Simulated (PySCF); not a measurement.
PySCF input for C3H6FNSi, SMILES [SiH2]1NC/C1=C/F, B3LYP/def2-TZVP. Geometry: r2SCAN-D4/def2-SVP. The structure was generated by enumeration; whether it is a known compound was not checked.

```python
import numpy as np
from pyscf import gto, scf, dft, lo
from pyscf.data import radii
from pyscf.prop.polarizability import rks as pol

mol = gto.M(
    atom='''
    F    -0.43761821   -2.54063950   -0.00000000
    C     0.57054436   -1.65519425    0.00000000
    C     0.35375613   -0.34456931    0.00000000
    C     1.36084228    0.80780933    0.00000000
    N     0.37163879    1.89385699    0.00000000
    Si   -1.05037407    0.89569962   -0.00000000
    H     1.54808526   -2.15468728    0.00000000
    H     2.01712015    0.80263437   -0.89545943
    H     2.01712015    0.80263437    0.89545943
    H     0.64167727    2.86769292    0.00000000
    H    -1.94626502    0.95120644    1.19997098
    H    -1.94626502    0.95120644   -1.19997098
    ''',
    basis='def2-TZVP',
    charge=0,
    spin=0,
    symmetry=True,
    max_memory=1600,
    verbose=4,
)
mf = dft.RKS(mol, xc='b3lyp').density_fit(auxbasis='def2-universal-jkfit')
mf.grids.level = 3
mf.conv_tol = 1e-10
mf.max_cycle = 100
mf.kernel()
mf.analyze()

# [left out here: the lines that compute and print the populations, bond orders and multipoles]
```

It prints:

```
[...]
MO #196 (A" #68), energy= 4.71620299504588 occ= 0
MO #197 (A' #129), energy= 4.72710676043428 occ= 0
MO #198 (A" #69), energy= 4.87359403131956 occ= 0
MO #199 (A' #130), energy= 4.89858690073614 occ= 0
MO #200 (A' #131), energy= 4.940089767712 occ= 0
MO #201 (A" #70), energy= 5.05774758201202 occ= 0
MO #202 (A' #132), energy= 5.0790951587467 occ= 0
MO #203 (A' #133), energy= 5.18141261775168 occ= 0
MO #204 (A' #134), energy= 5.2452499706165 occ= 0
MO #205 (A' #135), energy= 5.29765842601673 occ= 0
MO #206 (A' #136), energy= 5.3793522342141 occ= 0
MO #207 (A' #137), energy= 5.67219798317378 occ= 0
MO #208 (A" #71), energy= 6.15436477049624 occ= 0
MO #209 (A' #138), energy= 6.49550847804974 occ= 0
MO #210 (A' #139), energy= 6.71570119746794 occ= 0
MO #211 (A" #72), energy= 6.86158442779912 occ= 0
MO #212 (A' #140), energy= 6.87237834257291 occ= 0
MO #213 (A" #73), energy= 6.96462476064513 occ= 0
MO #214 (A' #141), energy= 7.00897047742571 occ= 0
MO #215 (A" #74), energy= 7.21601900997532 occ= 0
MO #216 (A' #142), energy= 7.35096421287253 occ= 0
MO #217 (A' #143), energy= 7.44748953455845 occ= 0
MO #218 (A" #75), energy= 8.31502098371406 occ= 0
MO #219 (A' #144), energy= 8.41407789202219 occ= 0
MO #220 (A" #76), energy= 8.73729830196153 occ= 0
MO #221 (A' #145), energy= 8.85373489804728 occ= 0
MO #222 (A' #146), energy= 8.97371258475891 occ= 0
MO #223 (A' #147), energy= 11.5878224348526 occ= 0
MO #224 (A' #148), energy= 22.3301909988076 occ= 0
MO #225 (A' #149), energy= 22.4248779908196 occ= 0
MO #226 (A' #150), energy= 22.7943498373973 occ= 0
MO #227 (A' #151), energy= 32.0970529713269 occ= 0
MO #228 (A' #152), energy= 57.0966779567854 occ= 0
 ** Mulliken pop on meta-lowdin orthogonal AOs  **
 ** Mulliken pop  **
pop of  0 F 1s            1.99996
pop of  0 F 2s            1.82854
pop of  0 F 3s            0.00436
pop of  0 F 4s            0.00065
pop of  0 F 5s            0.00002
pop of  0 F 2px           1.72686
pop of  0 F 2py           1.78190
pop of  0 F 2pz           1.91018
pop of  0 F 3px           0.00271
pop of  0 F 3py           0.00285
pop of  0 F 3pz           0.00173
pop of  0 F 4px           0.00015
pop of  0 F 4py           0.00010
pop of  0 F 4pz           0.00017
pop of  0 F 3dxy          0.00327
pop of  0 F 3dyz          0.00060
pop of  0 F 3dz^2         0.00112
pop of  0 F 3dxz          0.00078
pop of  0 F 3dx2-y2       0.00112
pop of  0 F 4dxy          0.00035
pop of  0 F 4dyz          0.00003
pop of  0 F 4dz^2         0.00013
pop of  0 F 4dxz          0.00006
pop of  0 F 4dx2-y2       0.00011
pop of  0 F 4f-3          0.00012
pop of  0 F 4f-2          0.00004
pop of  0 F 4f-1          0.00004
pop of  0 F 4f+0          0.00002
pop of  0 F 4f+1          0.00005
pop of  0 F 4f+2          0.00000
pop of  0 F 4f+3          0.00009
pop of  1 C 1s            1.99989
pop of  1 C 2s            0.95760
pop of  1 C 3s            0.00664
pop of  1 C 4s            0.00053
pop of  1 C 5s            0.00013
pop of  1 C 2px           0.86858
pop of  1 C 2py           0.94072
pop of  1 C 2pz           1.01264
pop of  1 C 3px           0.00866
pop of  1 C 3py           0.01067
pop of  1 C 3pz           0.00122
pop of  1 C 4px           0.00050
pop of  1 C 4py           0.00099
pop of  1 C 4pz           0.00045
pop of  1 C 3dxy          0.00176
pop of  1 C 3dyz          0.00246
pop of  1 C 3dz^2         0.00172
pop of  1 C 3dxz          0.00156
pop of  1 C 3dx2-y2       0.00437
pop of  1 C 4dxy          0.00073
pop of  1 C 4dyz          0.00004
pop of  1 C 4dz^2         0.00004
pop of  1 C 4dxz          0.00008
pop of  1 C 4dx2-y2       0.00013
pop of  1 C 4f-3          0.00103
pop of  1 C 4f-2          0.00010
pop of  1 C 4f-1          0.00063
pop of  1 C 4f+0          0.00034
pop of  1 C 4f+1          0.00051
pop of  1 C 4f+2          0.00001
pop of  1 C 4f+3          0.00043
pop of  2 C 1s            1.99989
pop of  2 C 2s            1.03570
pop of  2 C 3s            0.00363
pop of  2 C 4s            0.00142
pop of  2 C 5s            0.00020
pop of  2 C 2px           1.12463
pop of  2 C 2py           1.05080
pop of  2 C 2pz           1.04286
pop of  2 C 3px           0.00305
pop of  2 C 3py           0.00389
pop of  2 C 3pz           0.00473
pop of  2 C 4px           0.00075
pop of  2 C 4py           0.00129
pop of  2 C 4pz           0.00023
pop of  2 C 3dxy          0.00139
pop of  2 C 3dyz          0.00063
pop of  2 C 3dz^2         0.00221
pop of  2 C 3dxz          0.00019
pop of  2 C 3dx2-y2       0.00159
pop of  2 C 4dxy          0.00070
pop of  2 C 4dyz          0.00041
pop of  2 C 4dz^2         0.00025
pop of  2 C 4dxz          0.00016
pop of  2 C 4dx2-y2       0.00023
pop of  2 C 4f-3          0.00107
pop of  2 C 4f-2          0.00012
pop of  2 C 4f-1          0.00096
pop of  2 C 4f+0          0.00040
pop of  2 C 4f+1          0.00033
pop of  2 C 4f+2          0.00025
pop of  2 C 4f+3          0.00040
pop of  3 C 1s            1.99989
pop of  3 C 2s            1.00513
pop of  3 C 3s            0.00229
pop of  3 C 4s            0.00054
pop of  3 C 5s            0.00003
pop of  3 C 2px           0.99452
pop of  3 C 2py           0.91934
pop of  3 C 2pz           1.12706
pop of  3 C 3px           0.00326
pop of  3 C 3py           0.00339
pop of  3 C 3pz           0.00393
pop of  3 C 4px           0.00049
pop of  3 C 4py           0.00073
pop of  3 C 4pz           0.00032
pop of  3 C 3dxy          0.00181
pop of  3 C 3dyz          0.00255
pop of  3 C 3dz^2         0.00218
pop of  3 C 3dxz          0.00248
pop of  3 C 3dx2-y2       0.00075
pop of  3 C 4dxy          0.00021
pop of  3 C 4dyz          0.00012
pop of  3 C 4dz^2         0.00024
pop of  3 C 4dxz          0.00029
pop of  3 C 4dx2-y2       0.00033
pop of  3 C 4f-3          0.00005
pop of  3 C 4f-2          0.00001
pop of  3 C 4f-1          0.00002
pop of  3 C 4f+0          0.00003
pop of  3 C 4f+1          0.00126
pop of  3 C 4f+2          0.00020
pop of  3 C 4f+3          0.00040
pop of  4 N 1s            1.99992
pop of  4 N 2s            1.30292
pop of  4 N 3s            0.00197
pop of  4 N 4s            0.00138
pop of  4 N 5s            0.00010
pop of  4 N 2px           1.28121
pop of  4 N 2py           1.19719
pop of  4 N 2pz           1.77612
pop of  4 N 3px           0.00145
pop of  4 N 3py           0.00136
pop of  4 N 3pz           0.02502
pop of  4 N 4px           0.00062
pop of  4 N 4py           0.00069
pop of  4 N 4pz           0.00060
pop of  4 N 3dxy          0.00134
pop of  4 N 3dyz          0.00025
pop of  4 N 3dz^2         0.00246
pop of  4 N 3dxz          0.00027
pop of  4 N 3dx2-y2       0.00099
pop of  4 N 4dxy          0.00023
pop of  4 N 4dyz          0.00006
pop of  4 N 4dz^2         0.00034
pop of  4 N 4dxz          0.00018
pop of  4 N 4dx2-y2       0.00013
pop of  4 N 4f-3          0.00049
pop of  4 N 4f-2          0.00005
pop of  4 N 4f-1          0.00057
pop of  4 N 4f+0          0.00037
pop of  4 N 4f+1          0.00029
pop of  4 N 4f+2          0.00003
pop of  4 N 4f+3          0.00026
pop of  5 Si 1s           1.99999
pop of  5 Si 2s           1.99964
pop of  5 Si 3s           1.02714
pop of  5 Si 4s           0.00435
pop of  5 Si 5s           0.00032
pop of  5 Si 2px          1.99985
pop of  5 Si 2py          1.99984
pop of  5 Si 2pz          1.99986
pop of  5 Si 3px          0.70259
pop of  5 Si 3py          0.54971
pop of  5 Si 3pz          0.86335
pop of  5 Si 4px          0.00894
pop of  5 Si 4py          0.00712
pop of  5 Si 4pz          0.00996
pop of  5 Si 5px          0.00116
pop of  5 Si 5py          0.00131
pop of  5 Si 5pz          0.00073
pop of  5 Si 6px          0.00016
pop of  5 Si 6py          0.00012
pop of  5 Si 6pz          0.00007
pop of  5 Si 3dxy         0.00926
pop of  5 Si 3dyz         0.00939
pop of  5 Si 3dz^2        0.00631
pop of  5 Si 3dxz         0.01731
pop of  5 Si 3dx2-y2      0.00351
pop of  5 Si 4dxy         0.00223
pop of  5 Si 4dyz         0.00006
pop of  5 Si 4dz^2        0.00087
pop of  5 Si 4dxz         0.00450
pop of  5 Si 4dx2-y2      0.00157
pop of  5 Si 4f-3         0.00015
pop of  5 Si 4f-2         0.00016
pop of  5 Si 4f-1         0.00003
pop of  5 Si 4f+0         0.00030
pop of  5 Si 4f+1         0.00153
pop of  5 Si 4f+2         0.00084
pop of  5 Si 4f+3         0.00030
pop of  6 H 1s            0.87293
pop of  6 H 2s            0.00636
pop of  6 H 3s            0.00321
pop of  6 H 2px           0.00084
pop of  6 H 2py           0.00051
pop of  6 H 2pz           0.00020
pop of  7 H 1s            0.89385
pop of  7 H 2s            0.00397
pop of  7 H 3s            0.00271
pop of  7 H 2px           0.00030
pop of  7 H 2py           0.00026
pop of  7 H 2pz           0.00059
pop of  8 H 1s            0.89385
pop of  8 H 2s            0.00397
pop of  8 H 3s            0.00271
pop of  8 H 2px           0.00030
pop of  8 H 2py           0.00026
pop of  8 H 2pz           0.00059
pop of  9 H 1s            0.76121
pop of  9 H 2s            0.00504
pop of  9 H 3s            0.00417
pop of  9 H 2px           0.00020
pop of  9 H 2py           0.00058
pop of  9 H 2pz           0.00151
pop of  10 H 1s           1.11739
pop of  10 H 2s           0.00357
pop of  10 H 3s           0.00183
pop of  10 H 2px          0.00149
pop of  10 H 2py          0.00015
pop of  10 H 2pz          0.00305
pop of  11 H 1s           1.11739
pop of  11 H 2s           0.00357
pop of  11 H 3s           0.00183
pop of  11 H 2px          0.00149
pop of  11 H 2py          0.00015
pop of  11 H 2pz          0.00305
 [note: PySCF takes these on meta-Lowdin orbitals]
 ** Mulliken atomic charges  **
charge of    0F =     -0.26812
charge of    1C =      0.17482
charge of    2C =     -0.28435
charge of    3C =     -0.07385
charge of    4N =     -0.59888
charge of    5Si =      0.76547
charge of    6H =      0.11595
charge of    7H =      0.09831
charge of    8H =      0.09831
charge of    9H =      0.22728
charge of   10H =     -0.12747
charge of   11H =     -0.12747
Dipole moment(X, Y, Z, Debye):  1.62416,  1.46160,  0.00000
Mulliken charges [-0.2025  0.0518 -0.1409  0.0051 -0.4832  0.425   0.1025  0.0876  0.0876
  0.2003 -0.0666 -0.0666] spin [0. 0. 0. 0. 0. 0. 0. 0. 0. 0. 0. 0.]
lowdin charges [ 0.1592 -0.27   -0.2477 -0.2572 -0.0882  0.2841  0.125   0.1207  0.1207
  0.1484 -0.0475 -0.0475] spin [0. 0. 0. 0. 0. 0. 0. 0. 0. 0. 0. 0.]
meta_lowdin charges [-0.2681  0.1748 -0.2844 -0.0738 -0.5989  0.7655  0.1159  0.0983  0.0983
  0.2273 -0.1275 -0.1275] spin [0. 0. 0. 0. 0. 0. 0. 0. 0. 0. 0. 0.]
IAO charges [-0.2788  0.1592 -0.337  -0.1174 -0.6992  0.9383  0.1444  0.1254  0.1254
  0.2597 -0.16   -0.16  ] spin [0. 0. 0. 0. 0. 0. 0. 0. 0. 0. 0. 0.]
bond order F1-C2: Mayer 1.061, Wiberg (Lowdin) 1.743
bond order F1-C3: Mayer -0.032, Wiberg (Lowdin) 0.177
bond order C2-C3: Mayer 1.751, Wiberg (Lowdin) 2.048
bond order C2-C4: Mayer 0.033, Wiberg (Lowdin) 0.206
bond order C3-C4: Mayer 0.918, Wiberg (Lowdin) 1.135
bond order C3-N5: Mayer -0.044, Wiberg (Lowdin) 0.215
bond order C4-N5: Mayer 1.009, Wiberg (Lowdin) 1.321
bond order C2-Si6: Mayer 0.038, Wiberg (Lowdin) 0.203
bond order C3-Si6: Mayer 0.950, Wiberg (Lowdin) 1.001
bond order C4-Si6: Mayer 0.036, Wiberg (Lowdin) 0.349
bond order N5-Si6: Mayer 1.113, Wiberg (Lowdin) 1.376
bond order C2-H7: Mayer 0.996, Wiberg (Lowdin) 0.870
bond order C3-H7: Mayer -0.047, Wiberg (Lowdin) 0.110
bond order C4-H8: Mayer 0.946, Wiberg (Lowdin) 0.876
bond order C4-H9: Mayer 0.946, Wiberg (Lowdin) 0.876
bond order N5-H10: Mayer 0.921, Wiberg (Lowdin) 0.939
bond order Si6-H11: Mayer 0.914, Wiberg (Lowdin) 0.936
bond order Si6-H12: Mayer 0.914, Wiberg (Lowdin) 0.936
dipole / D [ 1.6242  1.4616 -0.    ] traceless quadrupole (Buckingham) / D A [[ 2.1433 -2.4165 -0.    ]
 [-2.4165  1.9576  0.    ]
 [-0.      0.     -4.1009]]
ESP charges [-0.1513  0.0058 -0.1391 -0.157  -0.5751  0.5414  0.1448  0.1109  0.1109
  0.3316 -0.1115 -0.1115]
Isotropic polarizability 68.0434265214
Polarizability anisotropy 25.1197560068
 [note: in bohr^3; PySCF takes this from the diagonal elements only. The xy element, -4.80, is left out, so the full anisotropy is larger]
```

Self-consistency was reached.

Cost: around 3 core-minutes (rough).
